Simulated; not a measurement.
A set of 12 reactions (ligand exchange), with CCSD(T)/CBS values in kJ/mol:

```json
{"reaction": "`[NH2][Sb]([SiH3])[InH2]` + H₂Se → `[SeH][InH2]` + `[NH2][SbH][SiH3]`", "ΔE": "-22.9"}
{"reaction": "`[Cl][Hf]([Cl])([Cl])[Br]` + HI → `[Cl][Hf]([Cl])([Cl])[I]` + HBr", "ΔE": "10.4"}
{"reaction": "`C=CCOB(O)O` + `O[SiH3]` → `OB(O)O[SiH3]` + `C=CCO`", "ΔE": "-6.8"}
{"reaction": "`BC(=N)CF` + `OCO` → `BOCO` + `N=CCF`", "ΔE": "-147.3"}
{"reaction": "`C[SiH2][Ga]([F])[Cl]` + NH₃ → `[NH2][Ga]([F])[Cl]` + `C[SiH3]`", "ΔE": "-6.3"}
{"reaction": "`N[SiH2][S][AlH2]` + HI → `[AlH2][I]` + `N[SiH2]S`", "ΔE": "-28.4"}
{"reaction": "`NB(F)[SiH3]` + CH₃SH → `CSB(N)F` + SiH₄", "ΔE": "-78.2"}
{"reaction": "`FC(F)(F)O[SiH3]` + `[NH2][Al]([OH])[F]` → `[NH2][Al]([F])[O][SiH3]` + `OC(F)(F)F`", "ΔE": "-28.1"}
{"reaction": "`BCSCF` + CH₃OH → `BOC` + `CSCF`", "ΔE": "-146.9"}
{"reaction": "`C=N[SiH2]S` + `B1CN1` → `C=N[SiH2]N1BC1` + H₂S", "ΔE": "-21.3"}
{"reaction": "`[SiH3][O][InH2]` + `CC(C)(C)N` → `CC(C)(C)[NH][InH2]` + `O[SiH3]`", "ΔE": "37.3"}
{"reaction": "`[InH2][I]` + `N[SiH2]N` → `N[SiH2][NH][InH2]` + HI", "ΔE": "98.3"}
```

Calculated with an electronic-structure code (gas phase, PBE0-D4/def2-TZVP geometries, no zero-point term in ΔE). CBS: MP2 limit from def2 TZ/QZ plus the TZ coupled-cluster correction, frozen cores. This one scheme is used for every species. DFT in def2-TZVPP. Elements past krypton have def2 core potentials. For Br, Ga, Hf, I, In, Sb, Se outer-core shells are correlated without core-valence functions, which leaves a few kJ/mol of doubt a bond. Scalar relativity is left out up to krypton. One conformer a species, not always the lowest. Close contacts that the SMILES don't draw, and that count in the energies: In···N 2.39 Å in `N[SiH2][NH][InH2]`.

Task: Give the mean, mean absolute and largest difference (level minus CCSD(T)/CBS, kJ/mol) for: PBE-D4, r2SCAN-D4, PBE0-D4, ωB97X-V, ωB97M-V, PBE, r2SCAN, PBE0, HF/def2-TZVPP, MP2/def2-TZVPP, SCS-MP2/def2-TZVPP, SCS-MP2/def2-QZVPP, HF/CBS(def2), MP2/CBS(def2). (Best estimate.)

Result: the program gave:
```
             level  mean  mean absolute  largest
            PBE-D4   4.2            5.2     20.7
         r2SCAN-D4   0.9            4.2     -9.7
           PBE0-D4   2.9            4.7     13.2
           ωB97X-V   0.4            3.3    -15.4
           ωB97M-V   0.5            3.1     -9.8
               PBE   4.4            6.3     18.3
            r2SCAN   1.0            4.6    -11.1
              PBE0   3.1            6.0     18.1
     HF/def2-TZVPP  -2.9           15.2    -42.0
    MP2/def2-TZVPP  -3.1            3.4     -9.4
SCS-MP2/def2-TZVPP  -3.4            3.8    -12.1
SCS-MP2/def2-QZVPP  -2.3            3.4    -10.5
      HF/CBS(def2)  -3.1           15.5    -41.8
     MP2/CBS(def2)  -1.0            3.5     -8.4
```

The largest T1 diagnostic in the set is 0.015, for `[SiH3][O][InH2]` (customary mark 0.02).

CCSD(T)/CBS is a level of theory with its own doubt, and the functionals carry their triple-zeta basis error, so these figures describe this set and don't rank the functionals.

Wall-clock times of runs on species here (2 to 18 atoms): PBE-D4/def2-TZVPP single point (45 runs), 0.2 to 11 s each on 2 to 4 threads, plus one NVIDIA H100 GPU for 3 of the runs; r2SCAN-D4/def2-TZVPP single point (45 runs), 0.45 to 12 s each on 2 to 4 threads, plus one NVIDIA H100 GPU for 3 of the runs; B97M-V/def2-TZVPP single point (40 runs), 0.55 to 18 s each on 2 to 4 threads, plus one NVIDIA H100 GPU for 2 of the runs; CCSD(T)/def2-QZVPP single point (13 runs), 2.6 s to 8.6 min each on 2 to 4 threads, plus one NVIDIA H100 GPU for 3 of the runs; PBE0-D4/def2-TZVP relaxation (45 runs), 0.6 s to 3.4 min each on 2 to 4 threads, plus one NVIDIA H100 GPU for 4 of the runs; PBE0-D4/def2-TZVP vibrational analysis (39 runs), 2.9 s to 5.1 min each on 2 to 4 threads, plus one NVIDIA H100 GPU for 2 of the runs. They ran on various AMD EPYC, Arm Neoverse and Intel Xeon processors (where recorded). Some hosts and some GPUs were shared, and the program was a development build.
